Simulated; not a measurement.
Program: an electronic-structure code.

input.yaml

```yaml
crystal:
  periodic: [false, false, false]
  atoms:
    - { symbol: "N", position_ang: [-0.393836, 1.56017, 0.165767] }
    - { symbol: B, position_ang: [0.032542, 0.367884, 0.757733] }
    - { symbol: Si, position_ang: [0.271473, -1.246681, -0.434127] }
    - { symbol: F, position_ang: [-0.537214, -2.562464, 0.112287] }
    - { symbol: H, position_ang: [-0.502085, 2.436206, 0.678249] }
    - { symbol: H, position_ang: [-0.636469, 1.645959, -0.821722] }
    - { symbol: H, position_ang: [0.273136, 0.382316, 1.940272] }
    - { symbol: H, position_ang: [-0.23006, -0.946371, -1.830503] }
    - { symbol: H, position_ang: [1.722514, -1.63702, -0.567956] }
magnetization:
  spin_polarized: true
  initial_magnetization: 1
basis:
  gaussian: { orbitals: "6-31G*" }
hamiltonian:
  xc: pbe
  dispersion: d4
neb:
  order_check: false
  images: 5
  f_tol: 0.05
  max_iterations: 8
  spring: { min: 2.0, max: 10.0 }
  final_atoms:
    - { symbol: "N", position_ang: [-0.74027367, 1.30129589, 0.50173021] }
    - { symbol: B, position_ang: [0.47680581, 0.62689069, 0.37973675] }
    - { symbol: Si, position_ang: [0.39327352, -1.18142429, -0.50182117] }
    - { symbol: F, position_ang: [-1.18759692, -1.43882739, -0.88930264] }
    - { symbol: H, position_ang: [-0.84635459, 2.222931, 0.92594179] }
    - { symbol: H, position_ang: [-1.61867253, 0.90342305, 0.16678287] }
    - { symbol: H, position_ang: [1.47844071, 1.15536675, 0.79813996] }
    - { symbol: H, position_ang: [1.20262784, -1.27777188, -1.76975182] }
    - { symbol: H, position_ang: [0.84175082, -2.31188482, 0.38854404] }
  initial_path:
    images:
      - { positions_ang: [[-0.393836, 1.56017, 0.165767], [0.032542, 0.367884, 0.757733], [0.271473, -1.246681, -0.434127], [-0.537214, -2.562464, 0.112287], [-0.502085, 2.436206, 0.678249], [-0.636469, 1.645959, -0.821722], [0.273136, 0.382316, 1.940272], [-0.23006, -0.946371, -1.830503], [1.722514, -1.63702, -0.567956]] }
      - { positions_ang: [[-0.44454957, 1.54448469, 0.18983719], [0.08887992, 0.38948659, 0.72595376], [0.30535222, -1.2198346, -0.44016905], [-0.63272507, -2.4479342, 0.0339482], [-0.554812, 2.41096473, 0.7092712], [-0.77314364, 1.61358658, -0.7596346], [0.42251761, 0.43807244, 1.86448232], [-0.08119894, -0.96828424, -1.8560203], [1.66968047, -1.760543, -0.46766874]] }
      - { positions_ang: [[-0.49526314, 1.52879937, 0.21390739], [0.14521784, 0.41108919, 0.69417453], [0.33923145, -1.19298819, -0.4462111], [-0.72823614, -2.3334044, -0.0443906], [-0.607539, 2.38572346, 0.74029341], [-0.90981829, 1.58121416, -0.69754719], [0.57189922, 0.49382888, 1.78869264], [0.06766212, -0.99019748, -1.8815376], [1.61684694, -1.884066, -0.36738148]] }
      - { positions_ang: [[-0.54597672, 1.51311406, 0.23797758], [0.20155576, 0.43269178, 0.66239529], [0.37311067, -1.16614179, -0.45225315], [-0.82374721, -2.21887459, -0.1227294], [-0.66026601, 2.36048218, 0.77131561], [-1.04649293, 1.54884175, -0.63545979], [0.72128084, 0.54958533, 1.71290297], [0.21652318, -1.01211072, -1.9070549], [1.56401341, -2.007589, -0.26709422]] }
      - { positions_ang: [[-0.61074237, 1.442508, 0.32589512], [0.29330578, 0.49742475, 0.56817578], [0.37983162, -1.17123595, -0.46877583], [-0.94503044, -1.95885886, -0.37825381], [-0.72229553, 2.31463179, 0.82285767], [-1.23721946, 1.33370218, -0.36804557], [0.97366746, 0.75151247, 1.40798196], [0.54522473, -1.10066444, -1.8612872], [1.32325921, -2.10902094, -0.04854813]] }
      - { positions_ang: [[-0.67550802, 1.37190195, 0.41381267], [0.3850558, 0.56215772, 0.47395626], [0.38655257, -1.17633012, -0.4852985], [-1.06631368, -1.69884313, -0.63377823], [-0.78432506, 2.2687814, 0.87439973], [-1.427946, 1.11856262, -0.10063135], [1.22605409, 0.95343961, 1.10306096], [0.87392628, -1.18921816, -1.81551951], [1.08250502, -2.21045288, 0.16999796]] }
      - { positions_ang: [[-0.74027367, 1.30129589, 0.50173021], [0.47680581, 0.62689069, 0.37973675], [0.39327352, -1.18142429, -0.50182117], [-1.18759692, -1.43882739, -0.88930264], [-0.84635459, 2.222931, 0.92594179], [-1.61867253, 0.90342305, 0.16678287], [1.47844071, 1.15536675, 0.79813996], [1.20262784, -1.27777188, -1.76975182], [0.84175082, -2.31188482, 0.38854404]] }
```

Run as:

```bash
$ dft run input.yaml --threads 1 --pin off --max-ram 2048MiB --backend cpu --events-out ev --progress --plain --runs-dir out
```

What happens when this is run?

The program refused the input.

```
Error: a molecule whose nuclei and cores have a total charge of 40 cannot have a net charge of 0 together with 1 unpaired electrons
```

The PBE-D4/6-31G* path search behind this (9 atoms in its input) lasted 0.05 s of wall time on one thread of Intel Xeon at 2.5 GHz (Skylake/Cascade Lake). The host was shared with other jobs. The program was a development build.
